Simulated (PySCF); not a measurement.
One of the candidates below gave these computed data.

All candidates are C4H10Se.

| technique | computed result |
| --- | --- |
| Polarisability | 79.7 au [wB97X-D/def2-SVPD] |
| Rotational structure | rotational constants A, B, C: 4.476, 1.996, 1.981 GHz [PBE0-D3(BJ)/def2-SVP] |
| UV, strongest line | among the 6 lowest singlet transitions: S5 at 7.25 eV (171 nm, f = 0.082) [TDDFT wB97X-D/def2-SVPD] |
| UV, first state | lowest singlet excitation: 4.79 eV (259 nm, f = 0.001) [TDDFT wB97X-D/def2-SVPD] |
| Dipole | 1.75 D [wB97X-D/def2-SVPD] |

The electronic properties come from PySCF, for the isolated species, density fitting. Levels stand in brackets. Isolated species at its PBE0-D3(BJ)/def2-SVP geometry, gas phase. The calculation is non-relativistic and has no spin–orbit coupling, an omission that weighs most on selenium.

**Question.** Which candidate is it?
A. `C[Se]C(C)C`
B. `CCC[Se]C`
C. `CC(C)(C)[SeH]`

**Answer.** C. It is `CC(C)(C)[SeH]`. Numbering: `[CH3:1][C:2]([CH3:3])([CH3:4])[SeH:5]`. The optimised geometry has point group Cs and is an asymmetric top.

The others, at the same levels:
- `C[Se]C(C)C` fails: its computed strongest line among the 6 lowest singlet transitions is S4 at 6.63 eV (187 nm, f = 0.042) (against S5 at 7.25 eV), rotational constant A is 4.862 GHz (against 4.476 GHz) and smallest rotational constant is 1.726 GHz (against 1.981 GHz).
- `CCC[Se]C` fails: its computed strongest line among the 6 lowest singlet transitions is S4 at 6.64 eV (187 nm, f = 0.043) (against S5 at 7.25 eV), rotational constant A is 6.933 GHz (against 4.476 GHz) and smallest rotational constant is 1.286 GHz (against 1.981 GHz).

Each candidate is one conformer, not necessarily the lowest. Dipoles, sizes and rotational constants follow the conformer. The torsions of the flexible species, by atom-mapped SMILES:
- `[CH3:1][C:2]([CH3:3])([CH3:4])[SeH:5]`: H–Se5–C2–C1 61°
- `[CH3:1][Se:2][CH:3]([CH3:4])[CH3:5]`: C1–Se2–C3–C4 -66°
- `[CH3:1][CH2:2][CH2:3][Se:4][CH3:5]`: C1–C2–C3–Se4 179°, C2–C3–Se4–C5 70°

Wall-clock times with 15 atoms in the input: PBE0-D3(BJ)/def2-SVP geometry optimisation (3 runs), 38 to 93 s each; TDDFT wB97X-D/def2-SVPD (3 runs), 39 s to 1.9 min each. They ran on one thread (processor not recorded). This isn't a like-for-like benchmark.
